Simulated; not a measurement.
`C[O][In]([Cl])[Br]`, 8 atoms. Charge 0, multiplicity 1. Correlated methods include outer-core shells of Br, In, which these sets cover unevenly. Scalar relativity is left out up to krypton. In: def2 effective core potential. Hardware: A = 2 threads of an AMD EPYC 7R13 on a shared host; B = 2 threads of an AMD EPYC 7R13 on a shared host and a share of an NVIDIA H100 80 GB. Correlated methods freeze the cores. Open-shell runs search over several starts.

(1) How many basis functions does each run have, and how long does it take? UKS PBE0-D4/def2-TZVPP energy of the cation [A]; RKS PBE0-D4/def2-TZVP relaxation (15 steps) [B]; RHF-CCSD(T)/def2-TZVPP energy [B]; RKS PBE0-D4/def2-QZVPP energy [B]; direct RPA on PBE orbitals/def2-TZVPP energy [A]; UKS B2PLYP (frozen core)/def2-TZVPP energy of the cation [A]; UKS r2SCAN-D4/def2-TZVPP energy of the cation [A]; RKS B3LYP-D4/def2-TZVPP energy and forces [A]; RKS ωB97M-V/def2-QZVPP energy [B]; RKS PBE0-D4/def2-SVP energy [A]; RKS PBE-D4/def2-TZVPP energy and forces [A]; RKS ωB97M-V/def2-SVP energy [A]. (Estimate.)

Results:

(1) The calculation gave: Other jobs shared the machine, so times are rough.

| level | job | functions | wall time | peak host memory (GiB) |
| --- | --- | --- | --- | --- |
| RKS PBE0-D4/def2-SVP | energy [A] | 119 | 3.3 s | 0.73 |
| RKS PBE-D4/def2-TZVPP | energy and forces [A] | 244 | 4.2 s | 0.73 |
| RKS PBE0-D4/def2-QZVPP | energy [B] | 445 | 5.5 s | 0.96 |
| RKS B3LYP-D4/def2-TZVPP | energy and forces [A] | 244 | 9.5 s | 0.97 |
| RHF-CCSD(T)/def2-TZVPP | energy [B] | 244 | 9.5 s | 0.87 |
| direct RPA on PBE orbitals/def2-TZVPP | energy [A] | 244 | 9.5 s | 0.73 |
| RKS ωB97M-V/def2-QZVPP | energy [B] | 445 | 9.5 s | 1.1 |
| RKS ωB97M-V/def2-SVP | energy [A] | 119 | 10 s | 0.73 |
| RKS PBE0-D4/def2-TZVP | relaxation (15 steps) [B] | 215 | 32 s | 0.95 |
| UKS PBE0-D4/def2-TZVPP | energy of the cation [A] | 244 | 99 s | 1.8 |
| UKS B2PLYP (frozen core)/def2-TZVPP | energy of the cation [A] | 244 | 2.2 min | 1.4 |
| UKS r2SCAN-D4/def2-TZVPP | energy of the cation [A] | 244 | 2.4 min | 0.99 |

B3LYP here is the variant with VWN-RPA as its local correlation; programs differ in this.
